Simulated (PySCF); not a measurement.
Isomers of C2H7ClSi2.

All values: CAM-B3LYP/def2-SVPD (PySCF) at PBE0-D3(BJ)/def2-SVP geometries, gas phase, one conformer each. Core orbitals are frozen in the response; Δα² is half the sum of the squared differences of the principal polarisabilities.

Task: Rank by polarisability anisotropy Δα, lowest first.
A. `[SiH3:1]/[CH:2]=[CH:3]\[SiH2:4][Cl:5]` with C2–C3–Si4–Cl5 -52°
B. `[Cl:1][CH:2]1[SiH2:3][CH2:4][SiH2:5]1` with Cl1–C2–Si3–C4 -144°, C2–Si3–C4–Si5 20°, Si3–C4–Si5–C2 -20°, Cl1–C2–Si5–C4 144°
C. `[SiH3:1]/[CH:2]=[CH:3]/[SiH2:4][Cl:5]` with C2–C3–Si4–Cl5 -2°
D. `Cl[SiH]1C[SiH2]C1`

Result: B (3.22 Å³), D (3.60 Å³), A (4.41 Å³), C (6.00 Å³).

Task: Rank by mean static polarisability, highest first.
A. `[SiH3:1]/[CH:2]=[CH:3]/[SiH2:4][Cl:5]` with C2–C3–Si4–Cl5 -2°
B. `[SiH3]/C=C(\[SiH3])Cl`
C. `[SiH3:1]/[CH:2]=[CH:3]\[SiH2:4][Cl:5]` with C2–C3–Si4–Cl5 -52°
D. `Cl[SiH]1C[SiH2]C1`
E. `[Cl:1][CH:2]1[SiH2:3][CH2:4][SiH2:5]1` with Cl1–C2–Si3–C4 -144°, C2–Si3–C4–Si5 20°, Si3–C4–Si5–C2 -20°, Cl1–C2–Si5–C4 144°

Result: B (14.19 Å³), A (13.97 Å³), C (13.55 Å³), E (13.19 Å³), D (12.90 Å³).

Task: Rank by HOMO–LUMO gap, highest first.
A. `[SiH3]/C=C(\[SiH3])Cl`
B. `[Cl:1][CH:2]1[SiH2:3][CH2:4][SiH2:5]1` with Cl1–C2–Si3–C4 -144°, C2–Si3–C4–Si5 20°, Si3–C4–Si5–C2 -20°, Cl1–C2–Si5–C4 144°
C. `[SiH3:1]/[CH:2]=[CH:3]\[SiH2:4][Cl:5]` with C2–C3–Si4–Cl5 -52°
D. `[SiH3]/C=C(/[SiH3])Cl`
E. `Cl[SiH]1C[SiH2]C1`

Result: E (10.13 eV), B (9.39 eV), C (9.10 eV), D (8.86 eV), A (8.68 eV).

All values together:

```
               SMILES  μ (D)  HOMO (eV)  LUMO (eV)  α (Å³)  Δα (Å³)  ΔSCF removal energy (eV)
   ClC1[SiH2]C[SiH2]1   2.51      -8.81       0.57   13.19     3.22                      9.58
[SiH3]/C=C(\[SiH3])Cl   1.07      -8.99      -0.32   14.19     6.16                      9.70
  [SiH3]/C=C\[SiH2]Cl   1.95      -9.52      -0.42   13.55     4.41                     10.22
    C=C[SiH2][SiH2]Cl   2.48      -8.96       0.03   14.36     6.22                      9.67
[SiH3]/C=C(/[SiH3])Cl   1.41      -9.06      -0.20   14.15     5.87                      9.76
  [SiH3]/C=C/[SiH2]Cl   1.46      -9.52      -0.05   13.97     6.00                     10.21
    Cl[SiH]1C[SiH2]C1   1.75      -9.25       0.88   12.90     3.60                      9.99
```

Conformers: `[Cl:1][CH:2]1[SiH2:3][CH2:4][SiH2:5]1` with Cl1–C2–Si3–C4 -144°, C2–Si3–C4–Si5 20°, Si3–C4–Si5–C2 -20°, Cl1–C2–Si5–C4 144°; `[SiH3:1]/[CH:2]=[CH:3]\[SiH2:4][Cl:5]` with C2–C3–Si4–Cl5 -52°; `[CH2:1]=[CH:2][SiH2:3][SiH2:4][Cl:5]` with C1–C2–Si3–Si4 111°, C2–Si3–Si4–Cl5 178°; `[SiH3:1]/[CH:2]=[CH:3]/[SiH2:4][Cl:5]` with C2–C3–Si4–Cl5 -2°.

Task: By how much does the ΔSCF value exceed −ε(HOMO) over the species that have both?

Result: By 0.69 to 0.77 eV, 0.71 eV on average, over 7 species.

Cost: 7 timed runs behind this (TDDFT CAM-B3LYP/def2-SVPD; inputs of 12 atoms) needed 75 s to 4.4 min of wall time each (median 1.7 min), on one thread of various Arm Neoverse processors. The hosts were shared, so the times are rough.
